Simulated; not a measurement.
# One elementary step

Start structure (AlSiNH6OF, doublet), relaxed at PBE0-D4/def2-TZVP:

```
11
angstrom
Al -1.3064 -0.2227 0.5054
O -0.1044 0.1425 -0.6639
Si 0.5047 0.5040 -2.1184
F -1.9220 1.0901 1.3473
H 0.6002 -1.5476 1.6975
N -0.0096 -0.7880 1.9825
H 0.7198 1.9710 -2.2600
H -0.3945 0.0576 -3.2196
H 1.8218 -0.1717 -2.2974
H 0.5722 0.0220 2.1868
H -0.4819 -1.0571 2.8396
```

The step: AlSiH₃OF ([F][Al][O][SiH3]) + NH₃ → AlNH₂F ([NH2][Al][F]) + SiH₄O ([OH][SiH3]) (still joined by a long Al–O bond); bonds formed: O2–H5; dative contacts that become bonds: Al1–N6; bonds broken: H5–N6; bonds weakened to dative contacts: Al1–O2. Basis: def2-TZVPP and def2-QZVPP; cores frozen in the correlated methods; orbitals are unrestricted. Extrapolation: Hartree–Fock as exp(−7.88 √X), correlation as X^−2.97. Energies below are by CCSD(T) at an estimated basis limit (MP2 extrapolated from triple and quadruple zeta, plus CCSD(T) − MP2 in triple zeta).

Question: What are the electronic barrier and the energy of the step, from the start structure to the end structure? (To be estimated.)

Answer: By the calculation: Barrier 29.74 kcal/mol; step energy 28.13 kcal/mol (uphill); reverse barrier, their difference, 1.61 kcal/mol. Barrier and step energy count from the start structure, the reverse barrier from the end structure.

The saddle point: One imaginary mode of 265i cm⁻¹.
```
  pair  start (Å)  saddle (Å)  end (Å)
Al1–N6       2.05        1.88     1.84
 O2–H5       2.99        1.06     0.99
Al1–O2       1.72        1.95     2.00
 H5–N6       1.01        1.58     1.99
```

Zero-point energy (harmonic, PBE0-D4): ZPE is 44.36 kcal/mol at the start and 41.92 kcal/mol at the saddle, so the barrier goes from 29.74 to 27.30 kcal/mol.

T1 diagnostic: at most 0.014. ⟨S²⟩ of the unrestricted Hartree–Fock references: 0.75 (a pure state has 0.75).

Labels in which every atom is bracketed show which atoms are joined, not bond orders.

For scale, one of the runs: CCSD(T)/def2-TZVPP, 261 basis functions, launched by `dft run in.yaml --threads 4 --pin off --events-out ev --progress --plain --max-ram 63488MiB --backend cuda --devices 0, --max-vram 37GiB`. The run took 12 s on 4 CPU threads of an AMD EPYC 7R13 and a share of one NVIDIA H100 (shared host), with 0.87 GiB of host memory at its peak.
